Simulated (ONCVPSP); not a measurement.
**Pseudopotential generation for Eu (Z = 63): ONCV, BLYP, scalar-relativistic.**

The input file (ONCVPSP 4.0.1):

```
# ATOM AND REFERENCE CONFIGURATION
# atsym  z   nc   nv     iexc    psfile
  Eu 63.00   10    3  -106131      upf
#
#   n    l    f
    1    0    2.00
    2    0    2.00
    2    1    6.00
    3    0    2.00
    3    1    6.00
    3    2   10.00
    4    0    2.00
    4    1    6.00
    4    2   10.00
    4    3    7.00
    5    0    2.00
    5    1    6.00
    6    0    2.00
#
# PSEUDOPOTENTIAL AND OPTIMIZATION
# lmax
    2
#
#   l,   rc,      ep,       ncon, nbas, qcut
    0    2.30    0.00    3    7    5.70
    1    2.25    0.00    3    6    5.50
    2    2.40    0.09    4    9    3.90
#
# LOCAL POTENTIAL
# lloc, lpopt,  rc(5),   dvloc0
    4    1    1.80    4.00
#
# VANDERBILT-KLEINMAN-BYLANDER PROJECTORs
# l, nproj, debl
    0    2    3.20
    1    2    3.50
    2    2    1.10
#
# MODEL CORE CHARGE
# icmod, fcfact, rcfact
    2    0.65    1.00
#
# LOG DERIVATIVE ANALYSIS
# epsh1, epsh2, depsh
   -3.00    5.00    0.02
#
# OUTPUT GRID
# rlmax, drl
    6.00    0.01
#
# TEST CONFIGURATIONS
# ncnf
    4
# nvcnf
#   n    l    f
    3
    5    0    2.00
    5    1    6.00
    6    0    1.00
#
    3
    5    0    2.00
    5    1    6.00
    6    0    0.00
#
    3
    5    0    2.00
    5    1    6.00
    6    0    1.50
#
    4
    5    0    2.00
    5    1    6.00
    6    0    1.00
    5    2    1.00
#
```

Command:

```bash
oncvpsp.x < Eu.dat > Eu.out
```

Resulting log (shortened: citation, most of the input echo, consistency checks and plot data are left out):

```
ONCVPSP  (Optimized Norm-Conservinng Vanderbilt PSeudopotential)
scalar-relativistic version 4.0.1

LXC   Exchange
LXC     Becke 88 (GGA)
LXC   Correlation
LXC     Lee, Yang & Parr (GGA)
LXC     [1] C. Lee, W. Yang, and R. G. Parr,  Phys. Rev. B 37, 785 (1988)

sratom123: lschfb convergence ERROR n,l,iter=   4   3   4
```

The run stopped because the all-electron bound-state solver failed for one shell.

The run took about 0.06 s on one core of a shared server CPU.
